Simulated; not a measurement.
The gradient vanishes at this geometry of H7NSi3, reached from a flat 2D drawing of the four-membered NSi3 ring (point group C2v).

```xyz
11

N      0.0000    -1.5687     0.0000
Si    -1.3223    -0.4760     0.0000
Si     0.0000     1.5955     0.0000
Si     1.3223    -0.4760     0.0000
H      0.0000    -2.5780     0.0000
H     -2.4428    -1.4836     0.0000
H     -2.1559     0.7657     0.0000
H     -1.2095     2.4694     0.0000
H      1.2095     2.4694     0.0000
H      2.1559     0.7657     0.0000
H      2.4428    -1.4836     0.0000
```
Charge 0, spin multiplicity 1.

Task: Is this stationary point a minimum or a saddle point for PBE0/def2-TZVP, restricted? Give the evidence from the Hessian.

Result: Saddle of order 4, 924i, 491i, 231i, 69i cm⁻¹. Harmonic wavenumbers (cm⁻¹): 924i, 491i, 231i, 69i, 229, 327 (the lowest ones). The lowest imaginary mode moves mainly H7, H10. Stepping along it and relaxing lowers the energy by 128.4 kcal/mol: the flattened SiH2 groups twist to roughly tetrahedral and the four-membered ring stays intact (the cross-ring Si2···Si4 contact lengthens), SMILES N1[SiH2][SiH2][SiH2]1, and the point group is then C2v (minimum).
